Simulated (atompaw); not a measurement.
**Before and after: PAW (atompaw) potential for At**

astatine (At), PAW, made with atompaw 4.2.0.5 (PBE, scalar-relativistic). Core [Xe] 4f14 5d10, reference 6s2 6p5. Waves: 6s (bound): rc 2.70 bohr; 6s channel at 0.45 Ry: rc 2.70 bohr; 6p (bound): rc 2.70 bohr; 6p channel at 3.1 Ry: rc 2.35 bohr; 6d channel at 0.1 Ry: rc 2.70 bohr; 6d channel at 0.65 Ry: rc 2.70 bohr. Local part: troulliermartins scheme with l = 3 at 1 Ry, radius 2.55 bohr. Core correction: smooth core density matched at 1.45 bohr. Augmentation charge: besselshape compensation charge, radius 2.05 bohr; PAW radius 2.70 bohr; waves and projectors: custom rrkj gramschmidtortho.

All-electron outer shells of the reference configuration (PBE, scalar-relativistic, ld1.x):

| shell | level (eV) | outermost node (bohr) | outermost maximum (bohr) |
| --- | --- | --- | --- |
| 5p | -116.83 | 0.46 | 0.82 |
| 5d | -39.62 | 0.49 | 0.97 |
| 6s | -19.37 | 0.93 | 1.70 |
| 6p | -6.67 | 1.07 | 2.19 |

Change: reference 6s2 6p4.5; removed wave 6d channel at 0.65 Ry: rc 2.70 bohr.

Cutoffs: the cutoffs (Ry, on a coarse ladder) from which the occupation-weighted sum of valence levels, in a spherical-Bessel basis at the reference potential, stays within 10 and 1 mRy of its value at 400 Ry; they do not see the model core or the augmentation charge, which bear on the density cutoff.

Task: What does the change do?

Result: Both files are so soft that the ladder of cutoffs tells neither apart; the range in which the d phases agree narrows (upper end at the end of the scan → 0.5); neither file shows a bound ghost.

```csv
quantity,base,changed
"cutoff, loose",8 Ry,8 Ry
"cutoff, tight",12 Ry,12 Ry
bound ghosts,none,none
s: phases at 2.70 bohr within 0.05 rad from the reference energy up to (Ry; the scan ends near 5),2.2,1.8
p: phases at 2.70 bohr within 0.05 rad from the reference energy up to (Ry; the scan ends near 5),4.1,4.0
d: phases at 2.70 bohr within 0.05 rad from the reference energy up to (Ry; the scan ends near 5),to the end of the scan,0.5
lowest overlap eigenvalue by channel,"s 0.02, p 0.55, d 0.76","s 0.14, p 0.56, d 0.98"
```

 The cutoffs see the waves, projectors and local potential, not the compensation charge or the core.

Cost: of two timed runs behind this, the shorter took 16 s of wall time and the longer 20 s, on one thread (processor not recorded).
